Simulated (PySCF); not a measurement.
Method: ωB97X-D3(BJ)/def2-TZVP // PBE0-D3(BJ)/def2-TZVP run with PySCF. All species are isolated molecules in the gas phase. Excitations are Tamm–Dancoff values on a coarser integration grid. The basis has no diffuse functions, so Rydberg states are missing or too high.

Reference species (SMILES): `C[SiH]1CC1` (neutral, multiplicity 1).

```yaml
S1–T1 gap (TDA): 1.40 eV
brightest of the four lowest singlets (TDA): 7.13 eV
HOMO: -9.03 eV
dipole_moment: 0.89 D
```

Changed species: `C=[Si](C)C`.

Question: What does the change do to the S1–T1 gap (TDA), brightest of the four lowest singlets (TDA), HOMO and dipole moment?

Answer: the S1–T1 gap (TDA) goes up by 1.17 eV, to 2.57 eV; the brightest of the four lowest singlets (TDA) decreases by 1.19 eV, to 5.94 eV; the HOMO goes up by 0.85 eV, to -8.18 eV; the dipole moment rises by 1.32 D, to 2.21 D.
